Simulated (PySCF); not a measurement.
C₃H₅FOSi, SMILES C#C[Si@H](O)CF.

Coordinates come from a PBE-D3(BJ)/def2-SVP optimisation. The structure was generated by enumeration; whether it is a known compound was not checked. One conformer was computed; it need not be the lowest.

Two levels are set side by side: PBE/def2-TZVP (PySCF) and B3LYP/def2-TZVP (PySCF). Same geometry, gas phase. Differences are taken from unrounded values.

| quantity | B3LYP | PBE | PBE minus B3LYP |
|---|---|---|---|
| orbital gap (eV) | 6.93 | 5.13 | -1.80 |
| highest occupied level (eV) | -7.96 | -6.86 | 1.10 |
| lowest empty level (eV) | -1.02 | -1.72 | -0.70 |
| dipole moment (D) | 2.18 | 2.04 | -0.14 |
| mean polarisability (bohr³) | 62.2 | 64.6 | 2.3 |

Without exact exchange PBE keeps part of each electron's self-repulsion, which lifts occupied levels and narrows the gap. PBE's more diffuse valence density responds more strongly to a field. Differences between two approximate levels are no errors against the true value.

Rough cost on one machine, each run with all the roots and properties that it gave: B3LYP against PBE within a factor of 2.
